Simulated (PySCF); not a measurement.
**Substituent chemical shifts**

Parent skeleton `[CH3:1][CH2:2][SiH:3]1[CH2:4][S:5][CH2:6]1`; one hydrogen on atom 3 is replaced by X. Hydrogens on one atom are averaged.

Level of theory: GFN2-xTB structure, NMR shieldings at PBE0/pcSseg-1/GIAO, in PySCF 2.14 (no solvent, no relativistic terms, averaged over atoms made equivalent by symmetry, fast rotation or ring inversion, one conformer).

Referencing at the same level of theory: ¹³C, ²⁹Si, ¹H vs TMS; ³³S against CS2.

Parent (X = H): C1 8.3, C2 13.0, Si3 9.1, C4/C6 19.0, S5 -37.0, H(C1) 1.03, H(C2) 1.10, H(C4)/H(C6) 2.49 ppm. Effects are Δδ = δ(X) − δ(H), positive for deshielding.

Problem. Give Δδ (ppm) for X = COO-, F, iPr, PH2, CH2SiH3, OH, CHCl2, propynyl, CH2F.

Solution. 
```csv
X,SMILES,C1,C2,Si3,C4/C6,S5,H(C1),H(C2),H(C4)/H(C6)
COO-,CC[Si]1(C(=O)[O-])CSC1,+2.4,+4.0,-37.9,+9.0,-56.0,+0.01,-0.26,-0.18
F,CC[Si]1(F)CSC1,-2.0,+1.1,+26.3,+12.8,-44.1,+0.07,-0.16,+0.39
iPr,CC[Si]1(C(C)C)CSC1,+0.8,-1.8,+15.5,+1.1,-24.4,+0.04,+0.04,-0.16
PH2,CC[Si]1(P)CSC1,+1.1,+2.5,+31.1,+6.7,-18.9,-0.08,-0.02,+0.10
CH2SiH3,CC[Si]1(C[SiH3])CSC1,-0.9,-0.2,+17.3,+4.1,-26.3,-0.06,-0.07,-0.05
OH,CC[Si]1(O)CSC1,-1.7,+1.0,+7.7,+13.5,-51.0,+0.04,-0.33,+0.23
CHCl2,CC[Si]1(C(Cl)Cl)CSC1,+0.1,-2.1,+6.9,+4.9,-24.1,+0.18,+0.25,+0.13
propynyl,CC#C[Si]1(CC)CSC1,-0.4,+1.2,-11.7,+5.2,-17.2,+0.04,-0.13,+0.07
CH2F,CC[Si]1(CF)CSC1,-0.9,-2.3,+12.3,+1.4,-12.4,+0.08,+0.16,-0.03
```

Problem. Which position responds most, and to which substituents?

Solution. Si3: from -37.9 ppm with COO- to +31.1 ppm with PH2.

Cost: 10 timed runs behind this (PBE0/pcSseg-1 NMR shielding; inputs of 16 to 25 atoms) took 42 s to 2.2 min of wall time each (median 60 s), on one thread of various AMD EPYC and Arm Neoverse processors. The hosts were shared with other jobs.
